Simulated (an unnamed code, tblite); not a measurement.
Cost and result up the ladder for (Me2Al-mu-NCS)2 (C₆H₁₂Al₂N₂S₂) (24 atoms). Total charge 0; singlet. Geometry: PBE-D4/def2-SVP.

```
atom   x (Å)   y (Å)   z (Å)
 Al1   1.354  -0.060  -0.602
  C2   2.199   1.646  -1.074
  C3   2.112  -1.855  -0.832
  N4   0.546   0.083   1.225
  C5   1.045   0.157   2.347
  S6   1.683   0.252   3.783
 Al7  -1.356   0.062   0.597
  C8  -2.168  -1.661   1.065
  C9  -2.142   1.842   0.846
 N10  -0.548  -0.060  -1.232
 C11  -1.046  -0.115  -2.354
 S12  -1.684  -0.185  -3.792
 H13   3.158   1.786  -0.531
 H14   2.432   1.693  -2.159
 H15   1.550   2.514  -0.835
 H16   2.340  -2.063  -1.899
 H17   3.065  -1.967  -0.270
 H18   1.422  -2.648  -0.478
 H19  -3.126  -1.817   0.522
 H20  -1.502  -2.516   0.820
 H21  -2.399  -1.718   2.152
 H22  -2.376   2.036   1.915
 H23  -1.464   2.650   0.501
 H24  -3.095   1.943   0.284
```

The unnamed code on 2 threads of AMD EPYC 7R13 on a shared host and a share (18 GiB) of an NVIDIA H100 80GB HBM3; xTB runs through tblite on one thread. Times are rough, summed over both states, and most runs start from the orbitals of an earlier one. PBE0-D4/def2-TZVP serves as the yardstick here, not as an exact answer. The other state is a doublet.

The xTB rows come from tblite. Single mean-field runs in def2-TZVP are fitted with def2-universal-jkfit.

Raw xTB energies of ions are shifted by several eV.

```tsv
level	functions	vertical IE (eV)	difference from PBE0-D4/def2-TZVP (eV)
B97M-V/def2-TZVP (with forces)	468	8.44	-0.30
GFN2-xTB	80	12.13	3.39
GFN1-xTB	92	12.91	4.17
PBE-D4/def2-TZVP	468	8.16	-0.58
PBE0-D4/def2-TZVP (with forces)	468	8.74	0.00
```

Problem. Estimate how long each takes.

Solution. PBE0-D4/def2-TZVP (with forces) 18 s; PBE-D4/def2-TZVP 18 s; B97M-V/def2-TZVP (with forces) 22 s. On shared hardware such times vary by a factor of up to 3.
